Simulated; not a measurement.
Results of a calculation; reference values are marked as such.
Species: Ru. Configuration: [Kr] 4d7 5s1. Code: a radial shooting solver on a logarithmic mesh with Libxc functionals. Model: scalar-relativistic Kohn-Sham, LDA (Slater exchange, VWN5 correlation), spin-polarised, spherical densities, point nucleus; open shells are filled with parallel spins first (spin-orbit coupling, left out, can overturn this in heavy ions).

Unscreened Slater integrals over Kohn-Sham orbitals (eV). They are taken over the spin-up orbitals.

\begin{tabular}{lr}
integral & value \\ \hline
F0(5s,5s) & 7.5427 \\
F0(5s,4d) & 9.1787 \\
G2(5s,4d) & 1.8739 \\
F0(5s,4p) & 9.6513 \\
G1(5s,4p) & 0.54873 \\
F0(5s,4s) & 9.7300 \\
G0(5s,4s) & 0.34921 \\
F0(4d,4d) & 14.779 \\
F2(4d,4d) & 7.1189 \\
F4(4d,4d) & 4.5711 \\
F0(4d,4p) & 17.395 \\
F2(4d,4p) & 8.1668 \\
G1(4d,4p) & 10.070 \\
G3(4d,4p) & 6.0872 \\
F0(4d,4s) & 17.948 \\
G2(4d,4s) & 7.1551 \\
F0(4p,4p) & 21.714 \\
F2(4p,4p) & 11.349 \\
F0(4p,4s) & 22.772 \\
G1(4p,4s) & 15.392 \\
F0(4s,4s) & 24.016 \\
\end{tabular}

Derived for the open shells (J is the average intra-shell exchange parameter used in DFT+U). 4d: Racah B = F2/49 - 5 F4/441 = 0.09346 eV, C = 35 F4/441 = 0.3628 eV, C/B = 3.88, F4/F2 = 0.642, J = (F2 + F4)/14 = 0.8350 eV.

Run time: the run behind this needed 0.26 s on one thread (processor not recorded).
